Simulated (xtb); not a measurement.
xtb input (GFN2-xTB):

```bash
xtb mol.xyz --gfn 2 --ohess tight --chrg 0 --uhf 1
```
mol.xyz:
```
11

C     -2.26811493     0.56999305    -0.20821792
Si    -0.84380859    -0.64229415    -0.33908813
B      0.97361453     0.04940616     0.16863722
O      1.18286089     1.38925894     0.05869898
O      2.03983516    -0.73730362     0.54333895
H     -2.59497284     0.77708322     0.79418568
H     -3.18883511     0.21777195    -0.78354168
H     -1.96964583     1.51631780    -0.68470782
H     -1.21558003    -1.99320359     0.28364490
H      2.08916301     1.61898653     0.28074170
H      1.80625526    -1.72946469     0.64766013
```

Output:

```
           -------------------------------------------------
          |                Calculation Setup                |
           -------------------------------------------------

           -------------------------------------------------
          |                 G F N 2 - x T B                 |
           -------------------------------------------------

        Reference                      10.1021/acs.jctc.8b01176
      * Hamiltonian:
        H0-scaling (s, p, d)           1.850000    2.230000    2.230000
        zeta-weighting                 0.500000
      * Dispersion:
        s8                             2.700000
        a1                             0.520000
        a2                             5.000000
        s9                             5.000000
      * Repulsion:
        kExp                           1.500000    1.000000
        rExp                           1.000000
      * Coulomb:
        alpha                          2.000000
        third order                    shell-resolved
        anisotropic                    true
        a3                             3.000000
        a5                             4.000000
        cn-shift                       1.200000
        cn-exp                         4.000000
        max-rad                        5.000000

          ...................................................
          :                      SETUP                      :
          :.................................................:
          :  # basis functions                  32          :
          :  # atomic orbitals                  31          :
          :  # shells                           17          :
          :  # electrons                        29          :
          :  max. iterations                   250          :
          :  Hamiltonian                  GFN2-xTB          :
          :  restarted?                      false          :
          :  GBSA solvation                  false          :
          :  PC potential                    false          :
          :  electronic temp.          300.0000000     K    :
          :  accuracy                    1.0000000          :
          :  -> integral cutoff          0.2500000E+02      :
          :  -> integral neglect         0.1000000E-07      :
          :  -> SCF convergence          0.1000000E-05 Eh   :
          :  -> wf. convergence          0.1000000E-03 e    :
          :  Broyden damping             0.4000000          :
          :  net charge                          0          :
          :  unpaired electrons                  1          :
          ...................................................

 iter      E             dE          RMSdq      gap      omega  full diag
   1    -16.2463559 -0.162464E+02  0.672E+00    3.01       0.0  T
   2    -16.3567118 -0.110356E+00  0.524E+00    1.85       1.0  T
   3    -16.3956719 -0.389601E-01  0.256E+00    2.74       1.0  T
   4    -16.4046580 -0.898609E-02  0.154E+00    2.22       1.0  T
   5    -16.4185507 -0.138927E-01  0.799E-01    2.41       1.0  T
   6    -16.4204221 -0.187142E-02  0.171E-01    2.52       1.0  T
[...]

 * 6 distinct bonds (by element types)

   Z      Z             #   av. dist./Å        max./Å        min./Å
   1 H    6 C           3     1.0869081     1.0872034     1.0865177
   1 H    8 O           2     0.9558597     0.9577237     0.9539956
   5 B    8 O           2     1.3713877     1.3786774     1.3640980
   1 H   14 Si          1     1.4713182     1.4713182     1.4713182
   5 B   14 Si          1     1.9096452     1.9096452     1.9096452
   6 C   14 Si          1     1.8988384     1.8988384     1.8988384

           -------------------------------------------------
          |               Frequency Printout                |
           -------------------------------------------------
 projected vibrational frequencies (cm⁻¹)
eigval :       -0.00    -0.00    -0.00    -0.00     0.00     0.00
eigval :       66.82    86.68    94.63   238.43   275.48   349.74
eigval :      392.76   507.34   600.23   605.08   636.26   775.81
eigval :      805.79   845.00   932.68   952.41  1192.66  1233.10
eigval :     1361.38  1481.49  1489.39  2193.99  3016.14  3022.98
eigval :     3036.05  3613.09  3675.25
 reduced masses (amu)
   1: 14.65   2: 15.69   3: 14.31   4: 16.30   5: 16.61   6: 17.07   7: 12.26   8:  6.33
   9: 12.76  10:  3.04  11: 14.89  12: 16.27  13:  9.49  14:  2.55  15:  3.97  16: 13.75
  17:  2.52  18: 16.22  19:  3.15  20:  5.74  21:  6.56  22:  4.02  23: 11.30  24: 10.37
  25:  3.04  26:  1.62  27:  1.59  28:  1.87  29:  1.94  30:  1.51  31:  1.74  32:  1.87
  33:  1.88
 IR intensities (km·mol⁻¹)
   1:  0.31   2:  0.07   3:  0.05   4:  0.01   5:  0.03   6:  0.03   7:  1.14   8:  0.55
   9:  0.94  10:  0.67  11:  6.28  12: 30.83  13: 14.40  14: 79.67  15:226.79  16:  0.40
  17: 79.44  18: 98.67  19: 20.43  20:170.10  21:153.58  22:179.22  23:379.91  24:366.35
  25:  1.38  26:  1.52  27:  0.48  28:381.20  29: 19.63  30: 11.78  31: 19.97  32: 18.70
  33:  6.34
 Raman intensities (Ä⁴*amu⁻¹)
   1:  0.00   2:  0.00   3:  0.00   4:  0.00   5:  0.00   6:  0.00   7:  0.00   8:  0.00
   9:  0.00  10:  0.00  11:  0.00  12:  0.00  13:  0.00  14:  0.00  15:  0.00  16:  0.00
  17:  0.00  18:  0.00  19:  0.00  20:  0.00  21:  0.00  22:  0.00  23:  0.00  24:  0.00
  25:  0.00  26:  0.00  27:  0.00  28:  0.00  29:  0.00  30:  0.00  31:  0.00  32:  0.00
  33:  0.00
 output can be read by thermo (or use thermo option).
 writing <g98.out> molden fake output.
 recommended (thermochemical) frequency scaling factor: 1.0
           -------------------------------------------------
          |             Thermodynamic Functions             |
           -------------------------------------------------

c1  symmetry found (for desy threshold:  0.10E+00) used in thermo

          ...................................................
          :                      SETUP                      :
          :.................................................:
          :  # frequencies                          27      :
          :  # imaginary freq.                       0      :
          :  linear?                             false      :
          :  only rotor calc.                    false      :
          :  symmetry                               c1      :
          :  rotational number                       1      :
          :  scaling factor                  1.0000000      :
          :  rotor cutoff                   50.0000000 cm⁻¹ :
          :  imag. cutoff                  -20.0000000 cm⁻¹ :
          :.................................................:

    mode    ω/cm⁻¹     T·S(HO)/kcal·mol⁻¹    T·S(FR)/kcal·mol⁻¹   T·S(vib)
   ------------------------------------------------------------------------
       1     66.82    -1.26564 ( 76.13%)    -0.97027 ( 23.87%)    -1.19513
       2     86.68    -1.11319 ( 90.03%)    -0.89326 (  9.97%)    -1.09126
       3     94.63    -1.06203 ( 92.77%)    -0.86730 (  7.23%)    -1.04795
       4    238.43    -0.54100 ( 99.81%)    -0.59369 (  0.19%)    -0.54110
       5    275.48    -0.46559 ( 99.89%)    -0.55092 (  0.11%)    -0.46568
   ------------------------------------------------------------------------

   temp. (K)  partition function   enthalpy   heat capacity  entropy
                                   cal/mol     cal/K/mol   cal/K/mol   J/K/mol
 298.15  VIB   117.                 3129.553     19.764     19.605
         ROT  0.158E+06              888.752      2.981     26.772
         INT  0.185E+08             4018.306     22.745     46.378
         TR   0.812E+27             1481.254      4.968     39.351
         TOT                        5499.5596    27.7135    85.7291   358.6906

       T/K    H(0)-H(T)+PV         H(T)/Eh          T*S/Eh         G(T)/Eh
   ------------------------------------------------------------------------
    298.15    0.876411E-02    0.850386E-01    0.407327E-01    0.443060E-01
   ------------------------------------------------------------------------

         :::::::::::::::::::::::::::::::::::::::::::::::::::::
         ::                  THERMODYNAMIC                  ::
         :::::::::::::::::::::::::::::::::::::::::::::::::::::
         :: total free energy         -16.266176063536 Eh   ::
         ::.................................................::
         :: total energy              -16.310482021294 Eh   ::
         :: zero point energy           0.076274523947 Eh   ::
         :: G(RRHO) w/o ZPVE           -0.031968566188 Eh   ::
         :: G(RRHO) contrib.            0.044305957758 Eh   ::
         :::::::::::::::::::::::::::::::::::::::::::::::::::::

optimized geometry written to: xtbopt.xyz

           -------------------------------------------------
          | TOTAL ENERGY              -16.310482021294 Eh   |
          | TOTAL ENTHALPY            -16.225443391249 Eh   |
          | TOTAL FREE ENERGY         -16.266176063536 Eh   |
          | GRADIENT NORM               0.000147564348 Eh/α |
          | HOMO-LUMO GAP               2.945799849024 eV   |
           -------------------------------------------------

------------------------------------------------------------------------
------------------------------------------------------------------------
 total:
 SCF:
 ANC optimizer:
 analytical hessian:
Note: The following floating-point exceptions are signalling: IEEE_UNDERFLOW_FLAG IEEE_DENORMAL
normal termination of xtb
```
